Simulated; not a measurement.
Results of a calculation; reference values are marked as such.
All-electron atom: Th I in [Rn] 6d2 7s2. Level of theory: scalar-relativistic Kohn-Sham, BLYP, spin-polarised, spherical densities, finite nucleus; open shells are filled with parallel spins first (spin-orbit coupling, left out, can overturn this in heavy ions); Fermi nuclear charge, rms radius 5.7848 fm (a radial shooting solver on a logarithmic mesh with Libxc functionals).

Local quantities along the radius. ELF = 1/(1 + alpha^2) is the electron localisation function; alpha = (tau - tau_W)/tau_unif compares the Pauli kinetic energy density with that of the uniform gas (summed over spins); s = |grad rho|/(2 (3 pi^2)^(1/3) rho^(4/3)) is the reduced gradient; 4 pi r^2 rho is in e/bohr; r v_xc is r times the local exchange-correlation potential of spin up (hartree bohr). tau is taken from the large components.

r (bohr)    ELF    alpha       s  4 pi r^2 rho   r v_xc
0.000662  1.000  0.01862   1.154         11.18  -0.1372
0.000919  1.000  0.02068  0.9686         17.55  -0.1568
0.001286  0.999  0.02393  0.8290         27.30  -0.1841
0.0018    0.999  0.02914  0.7322         41.30  -0.2200
0.002498  0.999  0.03766  0.6727         59.62  -0.2638
0.003496  0.997  0.05345  0.6435         82.44  -0.3171
0.004892  0.993  0.08511  0.6449         106.1  -0.3761
0.006791  0.977   0.1542  0.6747         123.7  -0.4334
0.009502  0.901   0.3319  0.7243         128.9  -0.4830
0.01319   0.633   0.7615  0.7358         120.7  -0.5166
0.01846   0.350    1.364  0.5679         113.8  -0.5471
0.02583   0.441    1.126  0.3152         131.6  -0.6418
0.03586   0.703   0.6507  0.3066         166.6  -0.8016
0.05018   0.693   0.6660  0.4388         170.9  -0.8955
0.06965   0.386    1.260  0.4230         141.9  -0.9040
0.09747   0.501   0.9978  0.2044         153.1   -1.058
0.1364    0.703   0.6499  0.3520         162.4   -1.234
0.1893    0.348    1.368  0.4275         109.1   -1.150
0.2649    0.549   0.9069  0.1552         113.3   -1.357
0.3708    0.687   0.6750  0.4074         101.5   -1.471
0.5147    0.327    1.434  0.5113         48.37   -1.240
0.7202    0.610   0.7996  0.3540         35.22   -1.314
0.9998    0.505   0.9906  0.6085         20.34   -1.210
1.399     0.406    1.211  0.5411         10.07   -1.083
1.958     0.610   0.8000  0.6907         5.849   -1.071
2.718     0.333    1.415  0.9012         2.548  -0.9498
3.803     0.401    1.222  0.9843         1.174  -0.8377
5.322     0.494    1.012   1.756        0.4180  -0.6631
7.387     0.178    2.149   4.157       0.07036  -0.4485
10.34     0.006    12.44   13.70      0.003881  -0.2591

On this mesh the ELF has minima near r = 0.022, 0.082, 0.22, 0.51, 1.2, 3.2 bohr, which separate the shells, and maxima near 0.042 (0.74), 0.14 (0.70), 0.31 (0.71), 0.85 (0.64), 2.0 (0.61), 4.5 (0.50).

Self-consistent cycle (total energy in hartree, residual of the potential): 1: -26433.85089, 9e+00; 2: -26435.20525, 5e+00; 3: -26434.88048, 8e-01; 4: -26434.68288, 7e-02; 5: -26434.69140, 1e-02; 6: -26434.69630, 1e-03; 7: -26434.69636, 4e-04; 8: -26434.69636, 1e-04; 9: -26434.69636, 1e-05; 10: -26434.69636, 9e-06; 11: -26434.69636, 3e-07; 12: -26434.69636, 1e-07; 13: -26434.69636, 2e-08; 14: -26434.69636, 7e-09.

The run behind this took 0.44 s (wall time) on one thread (processor not recorded).
